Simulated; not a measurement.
The rutherfordium ion Rf+, 103 electrons, occupied as [Hg] 5f14 6p5 6d1 7s2 6f1 (not the ground configuration). Method: Dirac Kohn-Sham, PBE, spin-unpolarised, spherical densities, point nucleus; open shells fill j = l - 1/2 first; computed with a radial shooting solver on a logarithmic mesh with Libxc functionals.

Unscreened Slater integrals over Kohn-Sham orbitals (cm^-1). Large and small components are both included. Empty in this configuration: 6d5/2.

F0(6f5/2,6f5/2): 25238
F2(6f5/2,6f5/2): 13259
F4(6f5/2,6f5/2): 8652.2
F0(6f5/2,6d3/2): 32554
F2(6f5/2,6d3/2): 5635.2
G1(6f5/2,6d3/2): 2641.3
G3(6f5/2,6d3/2): 1598.5
F0(6f5/2,7s1/2): 32240
G3(6f5/2,7s1/2): 3377.9
F0(6f5/2,5f7/2): 32896
F2(6f5/2,5f7/2): 1524.7
F4(6f5/2,5f7/2): 335.67
G2(6f5/2,5f7/2): 202.10
G4(6f5/2,5f7/2): 154.73
G6(6f5/2,5f7/2): 120.21
F0(6f5/2,6d5/2): 32500
F2(6f5/2,6d5/2): 6134.9
F4(6f5/2,6d5/2): 2514.5
G1(6f5/2,6d5/2): 3188.5
G3(6f5/2,6d5/2): 1915.6
G5(6f5/2,6d5/2): 1339.2
F0(6d3/2,6d3/2): 93528
F2(6d3/2,6d3/2): 49561
F0(6d3/2,7s1/2): 78345
G2(6d3/2,7s1/2): 28585
F0(6d3/2,5f7/2): 116540
F2(6d3/2,5f7/2): 36190
G3(6d3/2,5f7/2): 13920
G5(6d3/2,5f7/2): 10659
F0(6d3/2,6d5/2): 90810
F2(6d3/2,6d5/2): 47995
G2(6d3/2,6d5/2): 47830
G4(6d3/2,6d5/2): 31776
F0(7s1/2,7s1/2): 70492
F0(7s1/2,5f7/2): 89078
G3(7s1/2,5f7/2): 4816.1
F0(7s1/2,6d5/2): 76976
G2(7s1/2,6d5/2): 30931
F0(5f7/2,5f7/2): 210680
F2(5f7/2,5f7/2): 105100
F4(5f7/2,5f7/2): 68966
F6(5f7/2,5f7/2): 50792
F0(5f7/2,6d5/2): 110820
F2(5f7/2,6d5/2): 32400
F4(5f7/2,6d5/2): 16241
G1(5f7/2,6d5/2): 14485
G3(5f7/2,6d5/2): 11624
G5(5f7/2,6d5/2): 8969.6
F0(6d5/2,6d5/2): 88357
F2(6d5/2,6d5/2): 46823
F4(6d5/2,6d5/2): 31085

The run behind this took 0.22 s on one thread (processor not recorded).
